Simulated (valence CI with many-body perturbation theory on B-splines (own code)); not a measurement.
At4+: electric-dipole lines

Method: relativistic CI+MBPT: three valence electrons over a frozen Dirac-Fock core [Xe] 4f14 5d10, radial functions for each j: 11 s, 11 p, 10 d, 8 f, 5 g, 2 h, with the one-electron correlation potential Σ1, the two-electron term Σ2, the three-electron term Σ3, Breit, model QED; selected CI, second order for the rest, scaled by the run's own slope (own B-spline code, finite nucleus).

No measured spectrum was set against this ion. As an estimate, levels hold to about 250 cm⁻¹ or 0.2 % of their energy and the worst to 1 %, as in measured heavy ions of charge 2 to 7; those with d or f electrons hold less well. The list stops below the first excitations out of the core.

Lines 1 to 50 of 56 in falling wavelength, among levels below 30.009 eV, chosen from the strongest by gf and those to the six lowest levels. Wavelengths and rates use the calculated energies, so an error of 400 cm⁻¹ moves a line at 635.5 nm by 2.5 % and its rate by three times that or more. Electric multipoles are in the length gauge, E1 and E2 with the static RPA response of the core. Weak lines are less certain than strong ones. Lines between different terms over intervals too small for the method are left out, as are lines whose strength nearly cancels. The highest levels of a list are the least certain.

Names give the largest LS component (configuration and term), which can be under half, so a name can repeat, a term be missing and a line seem to break the LS rules; names also repeat where a configuration has a term twice. Letters in brackets count levels of one name in rising energy.

| λ vac (nm) | Upper | Lower | A (s⁻¹) | S (a.u.) with core polarisation | S without |
| --- | --- | --- | --- | --- | --- |
| 635.5 | 5f6s² ²F°_5/2 | 6s²6d ²D_5/2 | 4.31e+05 | 3.28e-01 | 3.57e-01 |
| 621.9 | 5f6s² ²F°_7/2 | 6s²6d ²D_5/2 | 7.06e+06 | 6.70e+00 | 7.28e+00 |
| 462.8 | 6s²7p ²P°_1/2 | 6s6p² ²P_3/2 | 3.11e+06 | 3.04e-01 | 3.06e-01 |
| 448.0 | 6s²7p ²P°_1/2 | 6s6p² ²S_1/2 | 3.55e+06 | 3.15e-01 | 3.25e-01 |
| 399.5 | 5f6s² ²F°_5/2 | 6s²6d ²D_3/2 | 3.61e+07 | 6.81e+00 | 7.60e+00 |
| 307.5 | 6s²7p ²P°_3/2 | 6s6p² ²P_3/2 | 7.57e+05 | 4.34e-02 | 4.37e-02 |
| 300.9 | 6s²7p ²P°_3/2 | 6s6p² ²S_1/2 | 1.16e+07 | 6.25e-01 | 6.48e-01 |
| 299.1 | 5f6s² ²F°_5/2 | 6s6p² ⁴P_5/2 [b] | 3.64e+06 | 2.88e-01 | 3.36e-01 |
| 296.1 | 5f6s² ²F°_7/2 | 6s6p² ⁴P_5/2 [b] | 5.35e+07 | 5.48e+00 | 6.30e+00 |
| 284.4 | 6s²7p ²P°_1/2 | 6s²7s ²S_1/2 | 3.09e+08 | 7.02e+00 | 7.44e+00 |
| 231.7 | 6s²7p ²P°_1/2 | 6s²6d ²D_3/2 | 4.28e+08 | 5.26e+00 | 5.29e+00 |
| 223.3 | 6s²7p ²P°_3/2 | 6s²6d ²D_5/2 | 3.04e+08 | 6.68e+00 | 6.63e+00 |
| 217.0 | 6s²7p ²P°_3/2 | 6s²7s ²S_1/2 | 6.53e+08 | 1.32e+01 | 1.38e+01 |
| 196.0 | 6p³ ²P°_3/2 | 6s6p² ²P_3/2 | 1.46e+06 | 2.17e-02 | 3.23e-02 |
| 193.3 | 6p³ ²P°_3/2 | 6s6p² ²S_1/2 | 3.52e+04 | 5.03e-04 | 2.99e-03 |
| 191.7 | 5f6s² ²F°_5/2 | 6s6p² ²D_3/2 | 9.14e+07 | 1.91e+00 | 2.30e+00 |
| 184.9 | 6s²7p ²P°_3/2 | 6s²6d ²D_3/2 | 7.08e+07 | 8.84e-01 | 8.71e-01 |
| 173.9 | 6s6p² ⁴P_1/2 | 6s²6p ²P°_3/2 | 4.79e+06 | 2.48e-02 | 3.88e-02 |
| 162.9 | 6s²7p ²P°_1/2 | 6s6p² ²P_1/2 | 2.57e+05 | 1.10e-03 | 1.01e-03 |
| 160.1 | 6s²7p ²P°_3/2 | 6s6p² ⁴P_5/2 [b] | 4.09e+08 | 3.31e+00 | 3.26e+00 |
| 158.1 | 6p³ ²P°_3/2 | 6s²6d ²D_5/2 | 1.67e+06 | 1.30e-02 | 7.75e-03 |
| 155.0 | 5f6s² ²F°_5/2 | 6s6p² ⁴P_5/2 [a] | 4.76e+06 | 5.25e-02 | 6.48e-02 |
| 154.9 | 6p³ ²P°_3/2 | 6s²7s ²S_1/2 | 8.63e+06 | 6.33e-02 | 7.06e-02 |
| 154.2 | 5f6s² ²F°_7/2 | 6s6p² ⁴P_5/2 [a] | 6.60e+07 | 9.55e-01 | 1.16e+00 |
| 142.3 | 6s²7p ²P°_1/2 | 6s6p² ²D_3/2 | 2.70e+08 | 7.69e-01 | 7.74e-01 |
| 138.3 | 6s²7p ²P°_3/2 | 6s6p² ²P_1/2 | 2.38e+06 | 1.24e-02 | 1.16e-02 |
| 137.8 | 6p³ ²P°_3/2 | 6s²6d ²D_3/2 | 5.16e+06 | 2.66e-02 | 4.52e-02 |
| 135.9 | 5f6s² ²F°_5/2 | 6s6p² ⁴P_3/2 | 7.47e+06 | 5.55e-02 | 6.87e-02 |
| 123.5 | 6p³ ²P°_3/2 | 6s6p² ⁴P_5/2 [b] | 3.00e+07 | 1.12e-01 | 1.62e-01 |
| 123.2 | 6s²7p ²P°_3/2 | 6s6p² ²D_3/2 | 3.58e+07 | 1.32e-01 | 1.34e-01 |
| 122.4 | 6s6p² ⁴P_3/2 | 6s²6p ²P°_3/2 | 2.30e+07 | 8.33e-02 | 1.33e-01 |
| 110.2 | 6p³ ²P°_3/2 | 6s6p² ²P_1/2 | 6.03e+07 | 1.59e-01 | 3.33e-01 |
| 110.2 | 6s6p² ⁴P_5/2 [a] | 6s²6p ²P°_3/2 | 1.24e+08 | 4.92e-01 | 8.30e-01 |
| 109.0 | 6s²7p ²P°_1/2 | 6s6p² ⁴P_3/2 | 1.42e+07 | 1.82e-02 | 1.82e-02 |
| 106.9 | 6s²7p ²P°_3/2 | 6s6p² ⁴P_5/2 [a] | 1.17e+08 | 2.82e-01 | 2.64e-01 |
| 106.7 | 6s6p² ⁴P_1/2 | 6s²6p ²P°_1/2 | 3.17e+08 | 3.80e-01 | 5.80e-01 |
| 100.3 | 6p³ ²P°_3/2 | 6s6p² ²D_3/2 | 9.33e+07 | 1.86e-01 | 3.45e-01 |
| 96.97 | 6s6p² ²D_3/2 | 6s²6p ²P°_3/2 | 2.90e+08 | 5.21e-01 | 7.39e-01 |
| 89.26 | 6p³ ²P°_3/2 | 6s6p² ⁴P_5/2 [a] | 1.18e+09 | 1.65e+00 | 2.57e+00 |
| 89.26 | 6s6p² ²P_1/2 | 6s²6p ²P°_3/2 | 4.85e+08 | 3.40e-01 | 5.24e-01 |
| 86.27 | 6s²7p ²P°_1/2 | 6s6p² ⁴P_1/2 | 4.67e+06 | 2.96e-03 | 3.65e-03 |
| 84.81 | 6s6p² ⁴P_3/2 | 6s²6p ²P°_1/2 | 7.88e+06 | 9.49e-03 | 1.47e-02 |
| 82.55 | 6p³ ²P°_3/2 | 6s6p² ⁴P_3/2 | 5.41e+08 | 6.01e-01 | 8.75e-01 |
| 82.07 | 6s6p² ⁴P_5/2 [b] | 6s²6p ²P°_3/2 | 2.25e+08 | 3.69e-01 | 3.33e-01 |
| 78.85 | 6s²7p ²P°_3/2 | 6s6p² ⁴P_1/2 | 5.03e+06 | 4.87e-03 | 5.87e-03 |
| 76.77 | 6s²6d ²D_3/2 | 6s²6p ²P°_3/2 | 4.82e+07 | 4.31e-02 | 2.58e-02 |
| 72.33 | 6s²7s ²S_1/2 | 6s²6p ²P°_3/2 | 3.65e+09 | 1.36e+00 | 1.24e+00 |
| 71.76 | 6s6p² ²D_3/2 | 6s²6p ²P°_1/2 | 1.55e+09 | 1.13e+00 | 1.73e+00 |
| 71.66 | 6s²6d ²D_5/2 | 6s²6p ²P°_3/2 | 1.09e+10 | 1.19e+01 | 1.55e+01 |
| 68.82 | 6p³ ²P°_3/2 | 6s6p² ⁴P_1/2 | 9.13e+08 | 5.88e-01 | 8.70e-01 |

Run time: the run behind this needed 92 s (wall time) on one thread of Intel Xeon at 2.3 GHz. The host was shared with other jobs, which can slow a run.
